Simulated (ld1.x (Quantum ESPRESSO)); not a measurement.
Pseudopotential generation for Ac: TM, PW91, scalar-relativistic.

Input for ld1.x (Quantum ESPRESSO) 7.5:

```
&input
   title='Ac', zed=89., rel=1, dft='PW91', iswitch=3,
   config='[Rn] 5f-2 6d1.5 7s1.5 7p0',
   nld=4, rlderiv=4.90, eminld=-5.0, emaxld=5.0, deld=0.02
 /
 &inputp
   pseudotype=2, tm=.true., lloc=0,
   nlcc=.true.,
   file_pseudopw='Ac.UPF', file_wfcaegen='ae.wfc', file_wfcncgen='nc.wfc', file_beta='beta', file_chi='chi'
 /
4
6P  2  1   6.00   0.00  2.15  2.15  0.0
6D  3  2   1.50   0.00  4.20  4.20  0.0
5F  4  3  -2.00   0.20  4.50  4.50  0.0
6S  1  0   2.00   0.00  2.30  2.30  0.0
 &test
   configts(1)='6s2 6p6 6d1.5 7s1.5 7p0'
 /
```

Command:

```bash
ld1.x < Ac.in > Ac.out
```

Resulting log (shortened: banner, matrices, multipoles, cross overlaps and the repeated all-electron block are left out):

```
[... start of the log left out ...]

     Computing logarithmic derivative in   4.91668
     Computing the partial wave expansion
       no projector for channel:   0
     R is outside the sphere for l=    1 j= 0.00
     R is outside the sphere for l=    2 j= 0.00
     R is outside the sphere for l=    3 j= 0.00

     ---------------------- Testing the pseudopotential ----------------------

     Ac
     scalar relativistic calculation

     atomic number is 89.00   valence charge is 11.00
     dft =PW91   lsd =0 sic =0 latt =0  beta=0.20 tr2=1.0E-14
     mesh =1289 r(mesh) = 100.62127 xmin = -7.00 dx = 0.01250

     n l     nl             e AE (Ry)        e PS (Ry)    De AE-PS (Ry)
     1 0     6S   1( 2.00)       -2.95595       -0.00237       -2.95357  !
     2 1     6P   1( 6.00)       -1.45353       -0.00682       -1.44671  !
     3 2     6D   1( 1.50)       -0.15208       -0.00023       -0.15185  !
     2 0     7S   1( 1.50)       -0.28100       -0.00003       -0.28097  !
     3 1     7P   1( 0.00)       -0.08447       -0.08447        0.00000

     eps = 1.5E-01  iter =201

     Etot =  -51411.998212 Ry,  -25705.999106 Ha, -699495.870511 eV
     Etotps =   -20.608846 Ry,     -10.304423 Ha,    -280.397629 eV

     Ekin =      24.847297 Ry,      12.423648 Ha,     338.064698 eV
     Encl =     -27.910853 Ry,     -13.955426 Ha,    -379.746498 eV
     Ehrt =       3.499404 Ry,       1.749702 Ha,      47.611817 eV
     Ecxc =     -21.044694 Ry,     -10.522347 Ha,    -286.327646 eV
     (Ecc =     -17.237511 Ry,      -8.618756 Ha,    -234.528288 eV)

     ---------------------- End of pseudopotential test ----------------------
```

The run took about 2.1 s on one core of a shared server CPU.
